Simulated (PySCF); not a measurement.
C₈H₇F₂N.
SMILES with atom numbers: `[CH2:1]=[C:2]1[CH2:3][C@:4]([C:5]#[N:6])([CH:7]([F:8])[F:9])[C:10]1=[CH2:11]`

Structure used (GFN2-xTB), in Å, numbered top down from 1:
```
atom  x, y, z in Å
C1    -2.2272   -0.7447    1.2323
C2    -1.1390   -0.4979    0.5229
C3    -0.1469   -1.3750   -0.2048
C4     0.6309   -0.0908   -0.6131
C5     0.6586    0.1786   -2.0262
N6     0.6404    0.4040   -3.1463
C7     2.0377    0.0246   -0.0268
F8     2.0131   -0.1595    1.3135
F9     2.8502   -0.9375   -0.5222
C10   -0.4270    0.7195    0.1384
C11   -0.5839    2.0198    0.3138
H12   -2.5784   -1.7501    1.3893
H13   -2.8001    0.0497    1.6782
H14   -0.5547   -1.9355   -1.0449
H15    0.4270   -2.0461    0.4326
H16    2.5038    1.0022   -0.2264
H17    0.0973    2.7399   -0.1068
H18   -1.4103    2.4053    0.8850
```

NICS = −σ at a ghost point: NICS(0) at the centroid of the ring atoms, NICS(1) 1 Å to either side along the normal of their mean plane, zz for the tensor component along that normal. Level: GIAO PBE0/pcSseg-1 (PySCF, non-relativistic, gas phase) on the GFN2-xTB geometry, one conformer.

Ring bond lengths (Å), with Mayer bond orders in brackets: C2–C3 1.511 (1.04), C3–C4 1.556 (0.97), C4–C10 1.530 (0.91), C10–C2 1.462 (0.98).

Question: What do the NICS probes read (ppm)?

Answer: 
```tsv
ring	type	NICS(0)	NICS(1), two faces	NICS(1)zz, two faces	rms pucker (Å)	centre to ring atoms, mean (Å)
C2–C3–C4–C10	4-membered carbocycle; formal bonds all single	2.7	-1.2 / -2.0	2.3 / 0.0	0.00	1.07
```

Question: What can be read from them?

Answer: 
- C2–C3–C4–C10: mean NICS(1)zz 1.1 ppm, near zero. C3, C4 have four or more neighbours, and the NICS criterion for π rings isn't applied.

Question: What are the shieldings of the ring atoms and their hydrogens in the same run (means over atoms taken as equivalent)?

Answer: 
```tsv
atoms	environment	σ isotropic (ppm)	principal values of the symmetric part, first atom (ppm)
C2	fully substituted alkene carbon	37.2	-74.8, 48.1, 138.3
C3	allylic carbon	150.9	138.8, 145.4, 168.5
C4	sp3 carbon next to a nitrile	145.5	134.6, 147.6, 154.3
C10	fully substituted alkene carbon	35.0	-72.7, 49.7, 128.0
H14	methylene hydrogen	28.61	25.1, 27.7, 33.1
H15	methylene hydrogen	28.29	24.6, 28.4, 31.9
```

The PBE0/pcSseg-1 NMR shielding run behind this (18 atoms in its input) needed 42 s (wall time) on one thread (processor not recorded).
